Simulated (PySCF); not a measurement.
Al2(mu-F)2(Br)4 (Al2Br4F2), SMILES [Br][Al]([F])[Br].[Br][Al]([F])[Br] (of the two monomers; the molecule is their bridged dimer), neutral, multiplicity 1.

Geometry optimised at B3LYP-D3(BJ)/def2-SVP. The isomer is the one that the SMILES or the coordinates give; other isomers of the formula were not compared.

Two levels are set side by side: PBE/def2-SVP (PySCF) and CAM-B3LYP/def2-SVP (PySCF). Same geometry, gas phase. Differences are taken from unrounded values.

```csv
quantity,PBE
orbital gap (eV),5.49
highest occupied level (eV),-7.44
lowest empty level (eV),-1.95
mean polarisability (bohr³),100.0
```

Task: These are the PBE values. What does CAM-B3LYP give? (The exact figures need the calculation; the answer reports its results.)

Result: 
```json
[
 {"quantity": "orbital gap (eV)", "CAM-B3LYP": "9.96", "PBE minus CAM-B3LYP": "-4.47"},
 {"quantity": "highest occupied level (eV)", "CAM-B3LYP": "-10.01", "PBE minus CAM-B3LYP": "2.57"},
 {"quantity": "lowest empty level (eV)", "CAM-B3LYP": "-0.05", "PBE minus CAM-B3LYP": "-1.90"},
 {"quantity": "mean polarisability (bohr³)", "CAM-B3LYP": "93.4", "PBE minus CAM-B3LYP": "6.6"}
]
```

Without exact exchange PBE keeps part of each electron's self-repulsion, which lifts occupied levels and narrows the gap. PBE's more diffuse valence density responds more strongly to a field. Differences between two approximate levels are no errors against the true value.

Rough cost on one machine, each run with all the roots and properties that it gave: CAM-B3LYP against PBE within a factor of 2.
